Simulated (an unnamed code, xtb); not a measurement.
Pulling on the As1–As2 bond in As2 (multiplicity 1 held). Energies count from the point at 2.104 Å.


Restricted levels (R-, RO-) in cc, def2 and unpolarised 6-31G sets keep to the state of the molecule at rest. Unrestricted levels (U-) break spin symmetry where that is lower. Active spaces are followed from rest. Of the coupled-cluster curves, these end over 12 kcal/mol above U-CCSD(T), on another limit or by the restricted method's failure: R-CCSDT(Q)/cc-pVDZ. Levels need not reach the same state.

Frozen-core correlation. Filled d and f shells under p-block atoms count as core.

The values were computed with the unnamed code (Gaussian basis) for Hartree–Fock, density functionals and correlated methods; xtb for the GFN methods. Each number belongs to the level named beside it. The GFN methods have no spin term and hold the electronic entropy of 300 K.

Energies in kcal/mol.

```csv
R (Å),GFN2-xTB,U-CCSD(T)/cc-pVDZ,R-CCSDT(Q)/cc-pVDZ,"FIC-MRCISD+Q on CASSCF(10,8)/cc-pVDZ"
1.683,209.0,123.6,126.4,126.7
1.894,26.4,24.0,26.4,26.5
2.104,0.0,0.0,0.0,0.0
2.315,12.6,7.6,4.6,4.5
2.525,34.6,24.4,19.1,19.4
2.841,69.1,44.8,39.4,41.5
3.156,98.5,56.5,62.9,55.3
3.682,131.5,63.6,160.5,64.7
4.208,146.7,65.3,258.0,67.4
4.840,153.0,65.8,349.1,68.3
5.681,154.2,66.0,450.3,68.6
6.733,154.5,66.1,564.6,68.7
8.417,154.6,66.1,737.1,68.7
```

Doubts at one or more of the structures used: a spin-contaminated determinant (U-CCSD(T)/cc-pVDZ); T1 above 0.05 (U-CCSD(T)/cc-pVDZ, R-CCSDT(Q)/cc-pVDZ); the program's own flag: large difference (U-CCSD(T)/cc-pVDZ); a restricted determinant that unrestricted orbitals would lower (R-CCSDT(Q)/cc-pVDZ); other coupled-cluster roots lie near (R-CCSDT(Q)/cc-pVDZ).

The unnamed code is a quantum-chemistry and plane-wave program.
